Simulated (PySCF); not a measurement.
Dipole moment and polarisability of `C=C/C=C(/C)S[SiH2]Cl`

Compound: C5H9ClSSi.
Atom-mapped SMILES: `[CH2:1]=[CH:2]/[CH:3]=[C:4](/[CH3:5])[S:6][SiH2:7][Cl:8]` (hydrogens: H9, H10 on C1; H11 on C2; H12 on C3; H13, H14, H15 on C5; H16, H17 on Si7)

Geometry (GFN2-xTB, Å), atoms numbered from 1 in this order:
```xyz
17
C5H9ClSSi angstrom
C     -2.8548   -0.4023   -0.8857
C     -1.7061   -0.5652   -0.2360
C     -0.9083    0.5309    0.2556
C      0.2856    0.4319    0.8462
C      1.0599    1.5807    1.3931
S      1.0899   -1.1571    1.0792
Si     1.9294   -1.3975   -0.8791
Cl     3.0929    0.1710   -1.3734
H     -3.2523    0.5773   -1.0953
H     -3.4368   -1.2395   -1.2299
H     -1.3304   -1.5598   -0.0364
H     -1.3341    1.5204    0.1383
H      1.2176    1.4415    2.4625
H      0.5341    2.5183    1.2280
H      2.0417    1.6354    0.9229
H      2.7170   -2.6071   -0.7520
H      0.8476   -1.4668   -1.8478
```

Level: CAM-B3LYP/def2-SVPD (PySCF), static field, nuclei fixed, core orbitals frozen in the response. The polarisability tensor in these axes (au):

```
x   156.64  -0.92  13.22
y    -0.92 110.90   5.53
z    13.22   5.53 108.23
```

Task: Diagonalise the tensor; give its mean and Δα, where Δα² is half the sum of the squared differences of the eigenvalues.

Result: Principal values 101.53, 114.23 and 160.02 au; mean 125.26 au = 18.56 Å³ = 20.65 × 10⁻⁴⁰ C²·m²/J; Δα = 53.29 au (43 % of the mean).

Task: What is the dipole moment, and where does it point?

Result: (-0.83, 0.33, -0.49) D, 1.02 D in size, pointing from the negative to the positive side. Measured along this direction, the outermost atoms are H16 at the negative end and H9 at the positive end.

Task: Refractivity n − 1 of an ideal gas of it at 298.15 K and 1 atm, from the electronic α?

Result: N = p/kT = 2.4615 × 10¹⁹ cm⁻³, so n − 1 = 2π × N × 18.56 × 10⁻²⁴ cm³ = 2871 × 10⁻⁶ at long wavelengths.

Task: Form Σ f/ω² (atomic units) for the 8 lowest TDDFT singlets, given as eV and f, and set it beside the mean polarisability, which is this sum over all singlets: 5.26, 0.2541; 5.47, 0.4113; 5.85, 0.0089; 6.05, 0.0129; 6.30, 0.0185; 6.60, 0.0127; 6.69, 0.0321; 6.96, 0.0270.

Result: They add up to 18.95 au, 15.1 % of the 125.26 au; the largest single term is 10.20 au, from the state at 5.47 eV. Terms in order: 6.80, 10.20, 0.19, 0.26, 0.34, 0.22, 0.53, 0.41 au. Higher excitations give the rest. The strengths listed sum to 0.778.

Task: Rayleigh depolarisation ratio (linearly polarised light, static tensor)?

Result: ρ = 3Δα²/(45ᾱ² + 4Δα²) = 8519.9/(706043 + 11359.8) = 0.0119.

Task: Molar refractivity from α?

Result: Lorentz–Lorenz: R = (4π/3)N_A α = 2.5225 cm³/(mol·Å³) × 18.56 Å³ = 46.8 cm³/mol, in the limit of long wavelengths.

Task: Give the eigenvalues of the traceless quadrupole moment Θ = ½Σq(3rr − r²1), origin at the centre of nuclear charge.

Result: -8.46, 0.31, 8.16 D·Å. The values depend on the origin, since the dipole doesn't vanish. The electronic extent ⟨r²⟩ about the same centre is 1876 bohr², a root-mean-square distance of 2.47 Å for the 86 electrons.

One conformer (not necessarily the lowest) at the GFN2-xTB geometry, without solvent, vibrations or thermal averaging.

The run behind these numbers computed excited states as well. Time: 2.3 min; peak memory 1.1 GiB. Hardware: an Arm Neoverse N1 with one thread, no GPU, shared host.
